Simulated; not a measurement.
All-electron atom: Og17+ in [Rn] 5f(5/2: 5, 7/2: 8) 6d(3/2: 2, 5/2: 0) (not the ground configuration). All-electron calculation, Dirac Kohn-Sham, relativistic LDA (MacDonald-Vosko exchange, VWN5 correlation), spin-unpolarised, spherical densities, finite nucleus; Fermi nuclear charge, rms radius 6.14 fm (estimated from 0.836 A^(1/3) + 0.57 fm). Program: a radial shooting solver on a logarithmic mesh with Libxc functionals.

Normalised radial functions P(r) = r R(r) (large component), r in bohr:

r,6d3/2
0.0007532,0.0001
0.001005,0.0002
0.00134,0.0004
0.001773,0.0006
0.002365,0.0012
0.003154,0.0021
0.004173,0.0039
0.005566,0.0073
0.007423,0.0136
0.009822,0.0248
0.0131,0.0454
0.01733,0.0795
0.02312,0.1351
0.03083,0.2140
0.0408,0.3019
0.05441,0.3642
0.07258,0.3242
0.09603,0.1196
0.1281,-0.2277
0.1708,-0.4798
0.226,-0.3267
0.3015,0.2480
0.4021,0.6872
0.532,0.3843
0.7096,-0.5179
0.9464,-1.1585
1.252,-1.0203
1.67,-0.4623
2.228,-0.0995
2.947,-0.0092

6d3/2: eigenvalue -309.65 eV, 3 radial nodes at r = 0.107, 0.270, 0.607 bohr, <r> = 1.07 bohr, 90 % of the charge inside 1.49 bohr.

Cost: the run behind this needed 0.21 s (wall time) on one thread (processor not recorded).
